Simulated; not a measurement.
Question: These are the eigenvalues of the occupied orbitals of an atom or ion with whole-number occupations (hartree). Method: scalar-relativistic Kohn-Sham, OLYP, spin-polarised, spherical densities, point nucleus; computed with a radial shooting solver on a logarithmic mesh with Libxc functionals.

| orbital | eigenvalue |
|---|---|
| 1s down | -3936.380 |
| 1s up | -3936.380 |
| 2s up | -727.0303 |
| 2s down | -727.0299 |
| 2p up | -610.2939 |
| 2p down | -610.2936 |
| 3s up | -181.3733 |
| 3s down | -181.3732 |
| 3p up | -148.6958 |
| 3p down | -148.6956 |
| 3d up | -119.0034 |
| 3d down | -119.0031 |
| 4s up | -45.08793 |
| 4s down | -45.08761 |
| 4p up | -34.40113 |
| 4p down | -34.40082 |
| 4d up | -23.18989 |
| 4d down | -23.18952 |
| 4f up | -11.11822 |
| 4f down | -11.11779 |
| 5s up | -9.68469 |
| 5s down | -9.68340 |
| 5p up | -6.45759 |
| 5p down | -6.45649 |
| 5d up | -2.96147 |
| 5d down | -2.96088 |
| 6s up | -1.49632 |
| 6s down | -1.49260 |
| 6p up | -0.74402 |
| 6p down | -0.73302 |
| 7s up | -0.14068 |
| 7s down | -0.12349 |
| 6d up | -0.08254 |

Which element is it, and in what charge state? The configuration may be excited. Open shells, if any, are filled with parallel spins first.

Answer: Z = 89, actinium, charge 0: Ac in [Rn] 6d1 7s2. The list shows which subshells hold electrons but not how many an open one holds; the 1s level, -3936.4 hartree, gives Z - s = 88.7 by -(Z - s)^2/2, which with screening and relativity narrows Z to a few neighbours, and the depths of the outer levels then fix element, charge and occupations together.

Timing: the run behind this took 0.35 s (wall time) on one thread (processor not recorded).
